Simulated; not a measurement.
Species: Ac+. Configuration: [Rn] 7s1.5 7p0.5 (fractional occupations, a model configuration). All-electron calculation, Dirac Kohn-Sham, PBE, spin-unpolarised, spherical densities, finite nucleus; open shells fill j = l - 1/2 first; Fermi nuclear charge, rms radius 5.6697 fm. Program: a radial shooting solver on a logarithmic mesh with Libxc functionals.

Normalised radial functions P(r) = r R(r) (large component), r in bohr:

r,6p1/2,7p1/2
0.002078,0.0172,0.0060
0.002458,0.0204,0.0072
0.002885,0.0241,0.0085
0.003385,0.0286,0.0101
0.004005,0.0343,0.0121
0.0047,0.0408,0.0144
0.005559,0.0489,0.0172
0.006524,0.0581,0.0205
0.007656,0.0688,0.0242
0.009056,0.0816,0.0288
0.01063,0.0954,0.0336
0.01257,0.1109,0.0391
0.01475,0.1262,0.0445
0.01731,0.1407,0.0496
0.02048,0.1532,0.0540
0.02403,0.1601,0.0564
0.02843,0.1586,0.0559
0.03336,0.1453,0.0512
0.03915,0.1172,0.0413
0.04632,0.0696,0.0245
0.05435,0.0078,0.0027
0.0643,-0.0690,-0.0244
0.07545,-0.1425,-0.0503
0.08854,-0.2002,-0.0706
0.1047,-0.2231,-0.0786
0.1229,-0.1917,-0.0674
0.1442,-0.1024,-0.0357
0.1706,0.0402,0.0146
0.2002,0.1865,0.0661
0.2369,0.2956,0.1042
0.278,0.3062,0.1072
0.3262,0.2011,0.0692
0.3859,-0.0128,-0.0071
0.4528,-0.2490,-0.0902
0.5357,-0.4330,-0.1528
0.6286,-0.4662,-0.1596
0.7377,-0.3265,-0.1033
0.8726,-0.0249,0.0100
1.024,0.3260,0.1343
1.211,0.6522,0.2353
1.422,0.8432,0.2671
1.668,0.8851,0.2187
1.973,0.7858,0.0877
2.316,0.6076,-0.0859
2.739,0.4009,-0.2772
3.215,0.2346,-0.4291
3.772,0.1189,-0.5225
4.463,0.0490,-0.5386
5.237,0.0173,-0.4775
6.195,0.0046,-0.3627
7.27,0.0010,-0.2423
8.531,0.0002,-0.1385
10.09,0.0000,-0.0634
11.84,0.0000,-0.0245
14.01,0.0000,-0.0071
16.44,0.0000,-0.0017

6p1/2: eigenvalue -32.496 eV, 4 radial nodes at r = 0.0553, 0.163, 0.382, 0.883 bohr, <r> = 1.80 bohr, 90 % of the charge inside 2.58 bohr. 7p1/2: eigenvalue -6.427 eV, 5 radial nodes at r = 0.0553, 0.163, 0.381, 0.861, 2.15 bohr, <r> = 4.72 bohr, 90 % of the charge inside 6.77 bohr.

The calculation behind this took 0.26 s (wall time) on one thread (processor not recorded).
